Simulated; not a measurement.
Reactions of ClH5N2Si (`N[SiH](N)Cl`).

Isolated molecules relaxed with PBE0-D4/def2-TZVP; ΔE leaves out vibrations. CCSD(T)/CBS adds triple-zeta CCSD(T) − MP2 to the extrapolated MP2 energy (def2 sets, frozen cores). This one scheme is used for every species, atoms too. DFT in def2-TZVPP. No spin–orbit coupling; open shells (•) take unrestricted orbitals. Spin–orbit coupling would lower the free atoms: a little for Cl, Si. One conformer a species, not always the lowest.

```json
{"reaction": "`N[SiH](N)Cl` + H₂S → `N[SiH](S)Cl` + NH₃", "B2PLYP (eV)": "0.07", "HF/CBS(def2) (eV)": "0.19", "ωB97X-V (eV)": "0.06"}
{"reaction": "`N[SiH](N)Cl` + `F[C](F)F`• → `[NH][SiH](N)Cl`• + `FC(F)F`", "B2PLYP (eV)": "0.34", "HF/CBS(def2) (eV)": "0.07", "ωB97X-V (eV)": "0.33"}
{"reaction": "`N[SiH](N)Cl` → `NN` + `[SiH]Cl`", "B2PLYP (eV)": "5.18", "HF/CBS(def2) (eV)": "5.21", "ωB97X-V (eV)": "5.27"}
{"reaction": "`N[SiH](N)Cl` + `N[SiH](F)S` → `N[Si@H](F)S[Si@@H](N)Cl` + NH₃", "B2PLYP (eV)": "0.12", "HF/CBS(def2) (eV)": "0.25", "ωB97X-V (eV)": "0.04"}
{"reaction": "`N[SiH](N)Cl` → Cl• + 5 H• + 2 N• + Si•", "B2PLYP (eV)": "31.65", "HF/CBS(def2) (eV)": "22.35", "ωB97X-V (eV)": "32.26"}
{"reaction": "`N[SiH](N)Cl` + HCl → `N[SiH](Cl)Cl` + NH₃", "B2PLYP (eV)": "-0.33", "HF/CBS(def2) (eV)": "-0.30", "ωB97X-V (eV)": "-0.34"}
{"reaction": "`N[SiH](N)Cl` → NH₃ + `N[Si]Cl`", "B2PLYP (eV)": "1.93", "HF/CBS(def2) (eV)": "2.07", "ωB97X-V (eV)": "2.11"}
{"reaction": "`N[SiH](N)Cl` + `N[SiH2]N` → `N[SiH2]N[SiH](N)Cl` + NH₃", "B2PLYP (eV)": "-0.10", "HF/CBS(def2) (eV)": "-0.01", "ωB97X-V (eV)": "-0.14"}
{"reaction": "`N[SiH](N)Cl` → HCl + `N[Si]N`", "B2PLYP (eV)": "2.40", "HF/CBS(def2) (eV)": "2.51", "ωB97X-V (eV)": "2.57"}
{"reaction": "`N[SiH](N)Cl` + Cl• → `[NH][SiH](N)Cl`• + HCl", "B2PLYP (eV)": "0.61", "HF/CBS(def2) (eV)": "0.58", "ωB97X-V (eV)": "0.58"}
```

(1) Give the CCSD(T)/CBS values in the same order. (Best estimate.)

Largest T1 diagnostic: 0.014, for `F[C](F)F`•.

## Answers

(1) The program gave: 0.04, 0.33, 5.30, 0.03, 32.11, -0.33, 2.02, -0.15, 2.49, 0.62 eV.

Wall-clock times of runs on species here (2 to 14 atoms): PBE0-D4/def2-TZVPP single point (17 runs), 0.2 to 12 s each on 2 to 4 threads, plus one NVIDIA H100 GPU for 2 of the runs; wB97X-V/def2-TZVPP single point (17 runs), 0.45 to 14 s each on 2 to 4 threads, plus one NVIDIA H100 GPU for 2 of the runs; PBE0-D4/def2-TZVP relaxation (17 runs), 0.6 s to 2.6 min each on 2 to 4 threads, plus one NVIDIA H100 GPU for 2 of the runs; PBE0-D4/def2-TZVP vibrational analysis (15 runs), 1.5 s to 2.4 min each on 2 to 4 threads. They ran on various AMD EPYC and Arm Neoverse processors (where recorded). Some hosts and some GPUs were shared, so the times are rough. The program was a development build.
